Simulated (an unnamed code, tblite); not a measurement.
Removing and adding an electron: Ti(NCO)4 (TiC₄N₄O₄). The state is a singlet with charge 0. Geometry: PBE-D4/def2-SVP. The unnamed code, gas phase; energy differences of separate SCF runs; the oxidised species was run as a doublet alone; the reduced species was run as a doublet alone.

```csv
atom,x (Å),y (Å),z (Å)
Ti1,-0.006,0.004,0.002
N2,1.572,-0.548,0.848
C3,2.599,-0.920,1.399
O4,3.588,-1.277,1.931
N5,-0.456,-1.224,-1.341
C6,-0.740,-2.030,-2.216
O7,-1.014,-2.806,-3.059
N8,0.253,1.696,-0.761
C9,0.432,2.792,-1.275
O10,0.603,3.848,-1.769
N11,-1.393,0.091,1.260
C12,-2.287,0.156,2.091
O13,-3.150,0.219,2.891
```

The xTB rows come from tblite. B3LYP takes the VWN-RPA correlation. Single mean-field runs in def2-TZVP are fitted with def2-universal-jkfit. HOMO above LUMO, or a gap near zero within one spin, warns that the state may not be the lowest or that an electron is smeared out.

| level | −HOMO (eV) | vertical IE (eV) | −LUMO (eV) | vertical EA (eV) | HOMO–LUMO gap (eV) | IE − EA (eV) |
| --- | --- | --- | --- | --- | --- | --- |
| GFN1-xTB | 13.64 | 15.96 | 11.08 | 8.51 | 2.56 | 7.45 |
| GFN2-xTB | 12.56 | 14.84 | 9.45 | 6.81 | 3.12 | 8.03 |
| B3LYP-D4/def2-TZVP | 8.78 | 10.44 | 3.89 | 2.38 | 4.89 | 8.06 |

(1) Estimate the rows for PBE-D4/def2-TZVP, PBE0-D4/def2-TZVP.

Answers

(1) 
```json
{"level": "PBE-D4/def2-TZVP", "−HOMO (eV)": "7.68", "vertical IE (eV)": "9.88", "−LUMO (eV)": "4.34", "vertical EA (eV)": "1.88", "HOMO–LUMO gap (eV)": "3.34", "IE − EA (eV)": "8.00", "remarks": "HOMO above zero (-1 doublet), gap within one spin near zero (+1 doublet), gap within one spin near zero (-1 doublet)"}
{"level": "PBE0-D4/def2-TZVP", "−HOMO (eV)": "9.03", "vertical IE (eV)": "10.53", "−LUMO (eV)": "3.70", "vertical EA (eV)": "2.44", "HOMO–LUMO gap (eV)": "5.33", "IE − EA (eV)": "8.09", "remarks": "–"}
```

Relaxing the oxidised species (PBE-D4/def2-SVP) changes its energy by -0.03 eV at PBE-D4/def2-TZVP, so the adiabatic ionisation energy to this nearest minimum is 9.85 eV. At PBE0-D4/def2-TZVP it is 10.48 eV. The gap within one spin of the relaxed charge 1 doublet nearly closes, so an electron or hole may be smeared out by delocalisation error.  Relaxing the reduced species (PBE-D4/def2-SVP) changes its energy by -0.39 eV at PBE-D4/def2-TZVP, so the adiabatic electron affinity to this nearest minimum is 2.27 eV. At PBE0-D4/def2-TZVP it is 2.83 eV. The highest occupied level of the relaxed charge -1 doublet lies above zero (up to 0.02 eV). By energy differences its removal costs 2.27 eV (each at its own geometry, to the charge 0 singlet, at PBE-D4/def2-TZVP); self-interaction error and the lack of diffuse functions both raise the level. The gap within one spin of the relaxed charge -1 doublet nearly closes, so an electron or hole may be smeared out by delocalisation error.     A HOMO above zero means that the electron is unbound at that level or that self-interaction error raises the level; the energy of removing that electron tells which. Raw xTB energy differences between charge states are shifted by several eV; the methods need an empirical correction for them. Sets without diffuse functions give affinities that are too small.

Wall times with 13 atoms in the input: PBE0-D4/def2-TZVP single point in the unnamed code (3 runs), 2.3 to 8 s each on one NVIDIA H100 GPU, with 2 threads; PBE-D4/def2-TZVP single point in the unnamed code (5 runs), 1.8 to 8.5 s each on one NVIDIA H100 GPU, with 2 threads; B3LYP-D4/def2-TZVP single point in the unnamed code (3 runs), 3.4 to 9 s each on one NVIDIA H100 GPU, with 2 threads. They ran on 2 threads of AMD EPYC 7R13, plus one NVIDIA H100 GPU. The times give a sense of scale, and aren't a controlled comparison. The hosts and some GPUs were shared with other jobs. The unnamed code was a development build.
